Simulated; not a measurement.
Question: The mean radii <r> (bohr) of the occupied orbitals of an atom or ion are listed with their occupations. Method: scalar-relativistic Kohn-Sham, AM05, spin-polarised, spherical densities, finite nucleus; Fermi nuclear charge, rms radius of each element as measured or else 0.836 A^(1/3) + 0.57 fm; computed with a radial shooting solver on a logarithmic mesh with Libxc functionals.

| orbital | occ. | <r> |
|---|---|---|
| 1s down | 1 | 0.01302 |
| 1s up | 1 | 0.01302 |
| 2s up | 1 | 0.05462 |
| 2s down | 1 | 0.05462 |
| 2p up | 3 | 0.05133 |
| 2p down | 3 | 0.05133 |
| 3s up | 1 | 0.1410 |
| 3s down | 1 | 0.1410 |
| 3p up | 3 | 0.1459 |
| 3p down | 3 | 0.1459 |
| 3d up | 5 | 0.1329 |
| 3d down | 5 | 0.1329 |
| 4s up | 1 | 0.3043 |
| 4s down | 1 | 0.3043 |
| 4p up | 3 | 0.3290 |
| 4p down | 3 | 0.3290 |
| 4d up | 5 | 0.3407 |
| 4d down | 5 | 0.3407 |
| 4f up | 7 | 0.3339 |
| 4f down | 7 | 0.3338 |
| 5s up | 1 | 0.6268 |
| 5s down | 1 | 0.6253 |
| 5p up | 3 | 0.7076 |
| 5p down | 3 | 0.7054 |
| 5d up | 5 | 0.8262 |
| 5d down | 5 | 0.8231 |
| 6s up | 1 | 1.382 |
| 6s down | 1 | 1.396 |
| 6p up | 3 | 1.717 |
| 6p down | 3 | 1.754 |
| 5f up | 7 | 1.303 |

Name the element and its charge. Open shells, if any, are filled with parallel spins first.

Answer: Z = 95, americium, charge +2: Am2+ in [Rn] 5f7. The 1s radius gives Z: for a bare nucleus <r> = (2 gamma + 1)/(2Z) with gamma = sqrt(1 - (Z/c)^2), 0.01285 bohr for Z = 95, and screening makes it slightly larger (0.01302 here). The occupations add up to 93, and the charge is Z minus that.

The run behind this took 0.35 s on one thread (processor not recorded).
